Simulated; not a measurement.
Consider the atomization: `NB/N=C/O` → B• + C• + 5 H• + 2 N• + O•.

Calculated with an electronic-structure code (gas phase, PBE0-D4/def2-TZVP geometries, no zero-point term in ΔE). CBS: MP2 limit from def2 TZ/QZ plus the TZ coupled-cluster correction, frozen cores. This one scheme is used for every species, atoms too. Functionals use def2-TZVPP. No spin–orbit coupling; open shells (•) take unrestricted orbitals. Spin–orbit coupling would lower the free atoms: a little for B, C, O. Each species was taken in one conformer, which may not be the lowest.

`NB/N=C/O`:

Z-matrix (Å, degrees):
```
N
B 1 1.392
H 1 1.004 2 123.5
H 1 1.006 2 121.7 3 -180.0
N 2 1.450 1 118.9 3 -180.0
H 2 1.205 1 119.0 3 0.0
C 5 1.260 2 118.1 1 179.9
O 7 1.332 5 123.1 2 180.0
H 7 1.095 5 126.4 2 0.0
H 8 0.969 7 106.2 5 -0.0
```

(1) What is ΔE at CCSD(T)/CBS? (An estimate is asked.)

(2) What do these levels give: ωB97M-V, LC-ωPBE, HF/def2-TZVPP, MP2/def2-QZVPP, SCS-MP2/def2-QZVPP, MP2/CBS(def2)? (Best estimate.)

Largest T1 diagnostic among the species: 0.015.

## Answers

(1) Computed: +958.5 kcal/mol.

(2) The calculation gave: ωB97M-V 969.1, LC-ωPBE 962.9, HF/def2-TZVPP 662.2, MP2/def2-QZVPP 970.5, SCS-MP2/def2-QZVPP 968.6, MP2/CBS(def2) 982.2 kcal/mol.

The D4 term adds +5.6 kcal/mol with B3LYP and +2.9 kcal/mol with PBE0; it sums over pairs of atoms, weighted by their polarisabilities, and B3LYP, whose exchange is more repulsive, gets the larger term. From PBE to PBE0 (25 % exact exchange), in def2-TZVPP and without D4, ΔE moves by −29.0 kcal/mol: exact exchange takes away binding that semilocal exchange gives to molecules.

B3LYP here is the variant with VWN-RPA as its local correlation; programs differ in this.

For atomizations the MP2-based limit and the directly extrapolated one differ by several kJ/mol either way, and by 10 to 25 for some Ge, Se and Sn compounds, so smaller differences from it don't rank the levels.

Wall-clock times of runs on species here (10 atoms): LC-wPBE/def2-TZVPP single point, 3.3 s; PBE0-D4/def2-TZVPP single point, 3.6 s; wB97M-V/def2-TZVPP single point, 14 s; MP2/def2-QZVPP single point, 28 s; CCSD(T)/def2-TZVPP single point, 2.7 min; PBE0-D4/def2-TZVP vibrational analysis, 2.7 min. They ran on 2 threads of Arm Neoverse V1. The hosts were shared, so the times are rough. The program was a development build.
